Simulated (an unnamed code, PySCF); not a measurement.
C4H2ClF, SMILES C(#C)/C=C(/Cl)F.

The structure is a stationary point at B3LYP-D3(BJ)/def2-SVP. The structure was generated by enumeration; whether it is a known compound was not checked.

Vertical ionisation energy (IE) and electron affinity (EA) in eV. Rows of orbital energies are one-electron estimates. Where ΔSCF, EOM or ADC give a negative EA the extra electron is unbound and the value depends on the basis.

```tsv
level	IE	EA
−ε(HOMO), −ε(LUMO), CAM-B3LYP/def2-TZVP (PySCF)	8.35	0.13
−ε(HOMO), −ε(LUMO), PBE/def2-TZVP (PySCF)	[?]	[?]
ΔSCF, PBE0/def2-SVPD (unnamed code), final states of multiplicity 2 and 2	9.20	-0.53
ΔSCF, PBE/def2-SVPD (unnamed code), final states of multiplicity 2 and 2	9.02	-0.58
```

Q: Complete the blanks. (The exact figures need the calculation; the answer reports its results.)

A: 
- −ε(HOMO), −ε(LUMO), PBE/def2-TZVP (PySCF), IE: 6.00
- −ε(HOMO), −ε(LUMO), PBE/def2-TZVP (PySCF), EA: 2.09

Q: What vertical singlet–triplet gap does ΔSCF give with PBE0/def2-SVPD (unnamed code) and with PBE/def2-SVPD (unnamed code)? (An estimate is asked for; the answer gives what the named calculation found.)

A: 3.26 and 3.28 eV (triplet above singlet where positive).
